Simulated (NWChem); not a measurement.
|  | SMILES | formula | geometry optimised at |
|---|---|---|---|
| A | [Cl][Ba][Cl] | BaCl2 | PBE-D3(BJ)/def2-SVP |
| B | [Cl][K] | KCl | PBE0/def2-SVP |
| C | [NH2][Hf]([Cl])([Cl])[Cl] | HfNH2Cl3 | PBE0/def2-SVP |
| D | [I][Ta]([I])([I])([I])[I] | TaI5 | PBE0/def2-SVP |

Rank by dipole moment, lowest first, as NWChem gives it at PBE0/def2-SVP; def2 core potentials past Kr. Flexible species stand in one conformer each, which need not be the lowest.

D (0.00 D), C (2.95 D), A (7.67 D), B (9.60 D)
